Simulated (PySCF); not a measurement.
From one molecule to another.

First species: C3H7F3N2.
Cartesian coordinates in Å at the GFN2-xTB level; atoms count from 1:
```xyz
15
C3H7F3N2 angstrom
N     -1.994    0.356   -0.238
C     -0.857   -0.082    0.552
C      0.361   -0.212   -0.389
N      0.678    0.998   -1.115
C      1.587   -0.628    0.417
F      1.383   -1.779    1.082
F      2.670   -0.816   -0.340
F      1.917    0.287    1.343
H     -2.781    0.569    0.363
H     -2.283   -0.376   -0.879
H     -0.647    0.690    1.298
H     -1.013   -1.038    1.077
H      0.177   -1.008   -1.122
H     -0.156    1.312   -1.600
H      0.954    1.734   -0.472
```

Second species: C₆H₃ClF₃P.
Numbering: `[F:1][C:2]([F:3])([F:4])[c:5]1[cH:6][cH:7][cH:8][p:9][c:10]1[Cl:11]` (hydrogens: H12 on C6; H13 on C7; H14 on C8)

Levels: PBE0/pcSseg-1 for dipole moment, HOMO energy, LUMO energy and HOMO–LUMO gap; GFN2-xTB for rotational constant A and rotational constant C. Geometries: GFN2-xTB. Each structure is a single optimised conformer of the isolated species, non-relativistic unless stated; the electronic structure was computed with PySCF and density fitting.

The conformers computed, where there is a choice (atom-mapped SMILES and torsion angles):
- `[NH2:1][CH2:2][C@@H:3]([NH2:4])[C:5]([F:6])([F:7])[F:8]`: N1–C2–C3–N4 56°, C2–C3–C5–F6 57°, H–N1–C2–C3 -173°, H–N1–C2–C3 68°, H–N4–C3–C2 -54°, H–N4–C3–C2 64°
- `[F:1][C:2]([F:3])([F:4])[c:5]1[cH:6][cH:7][cH:8][p:9][c:10]1[Cl:11]`: F1–C2–C5–C6 119°

Which of the two has the higher HOMO–LUMO gap, and by how much?

The first: 8.21 eV against 5.32 eV, a difference of 2.89 eV.

Which of the two has the higher HOMO energy, and by how much?

The first: -7.16 eV against -7.60 eV, a difference of 0.44 eV.

Which has the higher LUMO energy?

The first: 1.05 eV against -2.28 eV, a difference of 3.33 eV.

Which has the higher dipole moment?

The first: 3.58 D against 3.53 D, a difference of 0.05 D.

Which of the two has the higher rotational constant A, and by how much?

The first: 3.296 GHz against 1.253 GHz, a difference of 2.043 GHz.

Which has the higher rotational constant C?

The first: 1.238 GHz against 0.512 GHz, a difference of 0.726 GHz.

On the first: In atomic units the dipole is 1.41 e·bohr (1 au = 2.5417 D).

On the second: The dipole matches unit charges of opposite sign 0.74 Å apart (1 e·Å = 4.8032 D). A dipole of 3.53 D is allowed in Cs, and pure rotational transitions are dipole-allowed.

Time and hardware: of two timed runs behind this (PBE0/pcSseg-1 NMR shielding; inputs of 14 to 15 atoms), the shorter took 22 s of wall time and the longer 1.8 min, on one thread (processor not recorded).
